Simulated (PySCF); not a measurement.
Cl2Mn (SMILES [Cl][Mn][Cl]), sextet, geometry from GFN2-xTB (such geometries of metal compounds can be far from the true shape).

Input for PySCF:
```python
from pyscf import gto, scf, dft

mol = gto.Mole()
mol.atom = '''
    Mn    0.000000    0.000000    0.000000
    Cl    0.000000    0.000000    1.976145
    Cl   -0.000000   -0.000000   -1.976145
'''
mol.basis = '6-31g*'
mol.charge = 0
mol.spin = 5
mol.verbose = 4
mol.build()

mf = dft.UKS(mol)
mf.xc = 'b3lyp'
mf = mf.density_fit(auxbasis='def2-universal-jkfit')
mf.kernel()
mf.analyze()
```

Problem. What does this run give for the dipole moment, <S^2>, HOMO energy, total energy, number of basis functions?

Solution. 
```
Item                               Value
-------------------------  -------------
dipole moment                     0.00 D
<S^2>                              8.760
HOMO energy                     -7.68 eV
total energy               -2071.3821 Eh
number of basis functions             70
```

These values belong to the state on which the SCF converged, which isn't shown to be the lowest.

Problem. Roughly what does it cost on one core?

Solution. about 29 core-seconds (a rough figure).
